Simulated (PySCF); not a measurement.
**Unknown compound**

An unknown has the formula C8H11PSi. Its calculated NMR data are:

¹H NMR (300 MHz, computed): δ 9.13 (m, 1H), 8.16 (m, 1H), 8.11 (m, 1H), 4.62 (s, 3H), 1.97 (m, 1H), 1.46 (m, 2H), 1.02 (m, 2H).

¹³C{¹H} NMR (computed): δ 190.0 (C), 164.2 (CH), 143.2 (CH), 141.9 (CH), 136.0 (C), 25.7 (CH), 23.4 (CH2, 2C).

PySCF 2.14 calculation with coordinates at the GFN2-xTB level and PBE0/pcSseg-1 with gauge-including orbitals; averaged over atoms made equivalent by symmetry, fast rotation or ring inversion, a single conformation, non-relativistic, no solvent.

Shifts are taken against calculated references (same method and geometry level): TMS for ¹H, ¹³C.

Question: Which of these isomers gave the spectra?
A. [SiH3]P1Cc2ccccc2C1
B. [SiH3]c1cpccc1C1CC1
C. Cc1ccc(/P=C\[SiH3])cc1
D. [SiH3]c1ccpc(C2CC2)c1
E. [SiH3]c1ccc(C2CC2)pc1

Answer: D. 

- 7 carbon signals for 8 carbons: some carbons are equivalent by symmetry or fast rotation.
- Carbon types of the structure: 2 × C, 4 × CH, 2 × CH2, leaving 3 H on heteroatoms.
- δC 190.0, 136.0: substituted aromatic carbon.
- δC 164.2, 143.2, 141.9: aromatic CH.
- δC 25.7, 23.4: three-membered-ring carbon; carbons of three-membered rings are unusually shielded.
- δH 9.13, 8.16, 8.11: hydrogen on an aromatic CH; the ring current deshields protons in the ring plane.
- δH 4.62: hydrogen on a silicon bonded to C.

The others: [SiH3]P1Cc2ccccc2C1 would give 4 carbon signals, not 7; [SiH3]c1cpccc1C1CC1 has carbons computed at 174.4, 168.3, 154.6, 146.0, 138.3, 23.4, 9.6; Cc1ccc(/P=C\[SiH3])cc1 would give 6 carbon signals, not 7; [SiH3]c1ccc(C2CC2)pc1 has carbons computed at 193.3, 172.9, 140.6, 137.5, 136.0, 25.9, 23.4.

Splittings by ³¹P in the carbon and heteronuclear signals aren't shown, as no couplings were computed. Shifts are as computed. Against solution values, carbons near 30 ppm lie about +3 ppm off and those near 130 ppm about +5 ppm. Of 1211 compounds with measured shifts, 218 miss one by over three times the rms of a fit or turn the order of signals round; such compounds aren't used in these exercises. No couplings were computed; multiplicities are counted from neighbouring protons, with m where these are inequivalent, close in shift, in a saturated or five-membered ring or joined by F or P, and br s for small geminal =CH2 splittings.

Time and hardware: 5 timed runs behind this (PBE0/pcSseg-1 NMR shielding; inputs of 21 atoms) needed 49 s to 2.7 min of wall time each (median 74 s), on one thread of Arm Neoverse N1 or Arm Neoverse V2 (where recorded). Some hosts were shared with other jobs, which can slow a run.
